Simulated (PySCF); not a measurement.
C5H10ClSi (doublet state).
Z-matrix (Å and degrees, GFN2-xTB geometry), rows numbered from 1:
```
C 
C   1  1.4258
C   2  1.5356  1  118.02
C   3  1.5408  2  101.07  1  -138.81
C   4  1.5116  3  114.29  2   139.74
Cl  5  1.7856  4  109.99  3  -169.28
Si  4  1.9125  3   92.66  2    17.01
H   1  1.0737  2  120.78  3  -164.20
H   1  1.0743  2  120.55  3    28.71
H   2  1.0912  1  111.81  3   131.62
H   3  1.0903  2  113.16  1    98.78
H   3  1.0904  2  109.89  1   -22.13
H   4  1.0925  3  110.45  2   -97.60
H   5  1.0915  4  112.44  3    71.88
H   5  1.0904  4  111.49  3   -51.52
H   7  1.4572  2  112.52  1    24.02
H   7  1.4567  2  118.98  1  -112.67
```

The hyperfine couplings belong to this conformer and change with its torsions.

Identity: `[SiH2]1[C@@H](CCl)C[C@H]1[CH2]` [radical].

Method: UKS B3LYP, pcH-1 on C Cl H Si, non-relativistic, mean-field spin-orbit, GIAO in PySCF 2.14.0. Geometry: GFN2-xTB, one conformer, isolated molecule. Couplings are sensitive to structure, and on GFN2-xTB geometries they can be far from those on DFT ones. Stability of the SCF solution: not tested.

The Mulliken spin populations are largest on C1 (+0.96), Si7 (+0.16) and C2 (-0.10). The angles at C1 add up to 358.8°, so it is planar; its axial dipolar tensor and the negative couplings of its protons fit spin in a p orbital normal to that plane.

(1) Find Q in a(H) = Q·ρ(C) for the protons on the planar carbons that carry spin.

Results:

(1) 
```
 H   C    ρ(C)  a(H) (G)  a/ρ (G)
H8  C1  +0.963    -19.70    -20.5
H9  C1  +0.963    -19.09    -19.8
```

These protons share one ρ (within 0.01), so their mean ratio, Q = -20.2 G, is no test of linearity. In McConnell's picture π spin on carbon polarises the C–H bond and leaves opposite spin at the proton, which makes Q negative, as found here.

Couplings in gauss use g_iso = 2.0024.

The run took 1.9 min wall (with the writing of density and orbital grids) on one thread of an Arm Neoverse V1, no GPU (shared host), and the process peaked at 0.98 GiB of memory.
